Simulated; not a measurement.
# Interaction energy ladder

The pair of Li⁺ (SMILES [Li+], atom 1) and C2H6O (SMILES CCO, atoms 2–10), both closed shells, in one local arrangement (a lower one may exist), relaxed at PBE0-D4/def2-TZVP:

Li1  (-0.047, -0.167, -2.919)
C2  (0.102, -0.407, 1.113)
C3  (0.314, 0.474, -0.085)
O4  (-0.533, 0.067, -1.204)
H5  (0.760, -0.083, 1.921)
H6  (0.325, -1.451, 0.889)
H7  (-0.924, -0.334, 1.484)
H8  (1.338, 0.403, -0.458)
H9  (0.100, 1.522, 0.132)
H10  (-1.434, -0.022, -0.872)
(Å)

Basis: def2-TZVPPD, with def2-QZVPPD for the basis limit; cores frozen in the correlated methods. The outer core shell of Li, Na, Mg and K is correlated. B3LYP uses VWN-RPA correlation. Extrapolation: Hartree–Fock as exp(−7.88 √X), correlation as X^−2.97. Interaction energies count from these two fragments, frozen as in the pair, with the counterpoise correction; negative means bound.

Question: What is the interaction energy by CCSD(T) at an estimated basis limit (MP2 extrapolated from triple and quadruple zeta, plus CCSD(T) − MP2 in triple zeta)? (Judge from chemistry; the value comes from the calculation.)

Answer: The calculation gives: -168.0 kJ/mol. Hartree–Fock alone gives -176.5 kJ/mol at the basis limit. It counts from the two fragments frozen as in the pair.

The same quantity by other methods in triple zeta, and each one's difference from that estimate:
```json
{"method": "PBE-D4", "E_int (kJ/mol)": "-168.7", "difference": "-0.6"}
{"method": "revPBE-D4", "E_int (kJ/mol)": "-163.4", "difference": "4.6"}
{"method": "BLYP-D4", "E_int (kJ/mol)": "-171.0", "difference": "-2.9"}
{"method": "r2SCAN-D4", "E_int (kJ/mol)": "-163.2", "difference": "4.9"}
{"method": "B97M-V", "E_int (kJ/mol)": "-164.9", "difference": "3.1"}
{"method": "PBE0-D4", "E_int (kJ/mol)": "-172.5", "difference": "-4.4"}
{"method": "B3LYP-D4", "E_int (kJ/mol)": "-175.2", "difference": "-7.1"}
{"method": "HSE06-D4", "E_int (kJ/mol)": "-172.3", "difference": "-4.3"}
{"method": "wB97X-V", "E_int (kJ/mol)": "-169.8", "difference": "-1.8"}
{"method": "wB97M-V", "E_int (kJ/mol)": "-170.1", "difference": "-2.1"}
{"method": "B2PLYP", "E_int (kJ/mol)": "-171.4", "difference": "-3.4"}
{"method": "HF", "E_int (kJ/mol)": "-174.2", "difference": "-6.2"}
{"method": "MP2", "E_int (kJ/mol)": "-163.5", "difference": "4.5"}
{"method": "CCSD", "E_int (kJ/mol)": "-165.4", "difference": "2.6"}
{"method": "CCSD(T)", "E_int (kJ/mol)": "-163.4", "difference": "4.6"}
```
Differences are method less estimate.

Question: Which atoms make the shortest contact between the fragments?

Answer: Li1 and O4, 1.80 Å apart.

Energy to bend the free fragments (PBE0-D4 minima) into their shapes in the pair, CCSD(T)/def2-TZVPPD: C2H6O 2.5 kJ/mol. This must be added to the interaction energy to get the binding energy from relaxed fragments.

Basis-set superposition shift (counterpoise-corrected less uncorrected): CCSD(T) 1.5; MP2 1.4; HF 0.1; PBE0-D4 0.1; wB97M-V 0.2 kJ/mol.

T1 diagnostic: at most 0.011.

For scale, one of the runs: CCSD(T)/def2-TZVPPD, 238 basis functions, launched by `dft run in.yaml --threads 4 --pin off --events-out ev --progress --plain --max-ram 9574MiB`. Hardware: 4 CPU threads of an Intel Xeon Platinum 8488C, shared host. Wall time 37 s; peak host memory 4.8 GiB.
